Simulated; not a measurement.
Reactions of CHF2NSi, SMILES `N#C[SiH](F)F`.

Isolated molecules relaxed with PBE0-D4/def2-TZVP; ΔE leaves out vibrations. CCSD(T)/CBS adds triple-zeta CCSD(T) − MP2 to the extrapolated MP2 energy (def2 sets, frozen cores). Small cases extrapolate CCSD(T) itself. Functionals use def2-TZVPP. Open shells (•) are unrestricted, without spin–orbit coupling. Spin–orbit coupling would lower the free atoms: a little for Cl, F. For Ga outer-core shells are correlated without core-valence functions, so the limit isn't a true one: a few kJ/mol of doubt a bond, and 10 to 20 or more in all where bonds break to atoms. Scalar relativity is left out up to krypton. One conformer a species, not always the lowest.

```tsv
reaction	MP2/CBS(def2) (kJ/mol)	CCSD/CBS(def2) (kJ/mol)	ωB97X-V (kJ/mol)	ωB97M-V (kJ/mol)	CCSD(T)/CBS(def2) (kJ/mol)
`N#C[SiH](F)F` + Cl• → `N#C[Si](F)F`• + HCl	-26	-7	-12	-14	-14
`N#C[SiH](F)F` + F• → `N#C[Si](F)F`• + H–F	-187	-151	-145	-147	-159
`N#C[SiH](F)F` + HCl → `N#C[SiH](F)Cl` + H–F	42	50	50	49	47
`N#C[SiH](F)F` + `[SiH3]S` → `F[SiH](F)S[SiH3]` + `C#N`	-43	-38	-40	-41	-40
`N#C[SiH](F)F` + `[F][GaH][Cl]` → `F[SiH](F)F` + `N#[C][GaH][Cl]`	-84	-85	-75	-79	-83
`N#C[SiH](F)F` + `C=C[SiH2]S` → `C=C[SiH2]S[SiH](F)F` + `C#N`	-46	-40	-44	-44	-43
`N#C[SiH](F)F` + H₂ → `F[SiH2]F` + `C#N`	17	8	9	12	12
`N#C[SiH](F)F` + `F[C](F)F`• → `N#C[Si](F)F`• + trifluoromethane	-47	-40	-36	-40	-42
`N#C[SiH](F)F` → `FC1=N[SiH]1F`	332	330	296	300	323
`N#C[SiH](F)F` + `C=C[SiH2]O` → `C=C[SiH2]O[SiH](F)F` + `C#N`	-115	-119	-114	-114	-116
```

Largest T1 diagnostic: 0.016, for `N#C[Si](F)F`•.

Extrapolated directly: `N#C[SiH](F)F` + H₂ → `F[SiH2]F` + `C#N`.

Wall-clock times of runs on species here (2 to 13 atoms): PBE0-D4/def2-TZVPP single point (20 runs), 0.05 to 5.5 s each on 2 to 4 threads, plus one NVIDIA H100 GPU for 2 of the runs; PBE0-D4/def2-TZVP vibrational analysis (17 runs), 0.15 s to 4 min each on 2 to 4 threads. They ran on various AMD EPYC and Arm Neoverse processors (where recorded). Some hosts and some GPUs were shared, so the times are rough. The program was a development build.
